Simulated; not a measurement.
Values are calculated unless marked as measured or tabulated.
All-electron atom: Cf IV in [Rn] 5f8 7p1 (not the ground configuration).

Level of theory: scalar-relativistic Kohn-Sham, PBE, spin-unpolarised, spherical densities, point nucleus (a radial shooting solver on a logarithmic mesh with Libxc functionals).

Energy parts (eV):
part                       energy
total                  -896436.37
kinetic                1088928.82
electron-nucleus      -2297736.42
Hartree                 326760.46
exchange-correlation    -14389.23

Orbitals (lengths in bohr, moments of r in powers of bohr; <r^-3> diverges for s and p1/2; r(90%) holds 90 % of the orbital's charge):
| orbital | occ. | eigenvalue (eV) | <1/r> | r(90%) | <r^-3> | <r> |
|---|---|---|---|---|---|---|
| 1s | 2 | -135875.4 | 139.0 | 0.0231 | - | 0.01236 |
| 2s | 2 | -26070.69 | 32.76 | 0.0814 | - | 0.05189 |
| 2p | 6 | -21105.52 | 26.21 | 0.0809 | 62540 | 0.04936 |
| 3s | 2 | -6742.406 | 11.98 | 0.197 | - | 0.1341 |
| 3p | 6 | -5385.971 | 10.16 | 0.210 | 15560 | 0.1401 |
| 3d | 10 | -4332.085 | 9.354 | 0.198 | 1622 | 0.1278 |
| 4s | 2 | -1808.653 | 5.243 | 0.412 | - | 0.2886 |
| 4p | 6 | -1367.309 | 4.520 | 0.453 | 4231 | 0.3140 |
| 4d | 10 | -966.0412 | 4.080 | 0.479 | 407.2 | 0.3247 |
| 4f | 14 | -555.1453 | 3.742 | 0.485 | 93.38 | 0.3156 |
| 5s | 2 | -442.2428 | 2.414 | 0.829 | - | 0.5883 |
| 5p | 6 | -301.7210 | 2.057 | 0.945 | 1076 | 0.6660 |
| 5d | 10 | -165.4995 | 1.729 | 1.12 | 86.95 | 0.7693 |
| 5f | 8 | -40.8925 | 1.213 | 1.70 | 10.92 | 1.083 |
| 6s | 2 | -92.1372 | 1.046 | 1.80 | - | 1.270 |
| 6p | 6 | -57.5700 | 0.8303 | 2.23 | 183.7 | 1.558 |
| 7p | 1 | -19.3398 | 0.3463 | 5.10 | 32.15 | 3.629 |

The highest occupied level is 7p at -19.340 eV. The density falls to 0.001 e/bohr^3 at r = 4.44 bohr. Summed over all electrons, <r^2> = 60.24 bohr^2, which gives a Langevin (diamagnetic) susceptibility term of -47.7 x 10^-6 cm^3/mol.

Timing: the run behind this needed 0.21 s (wall time) on one thread (processor not recorded).
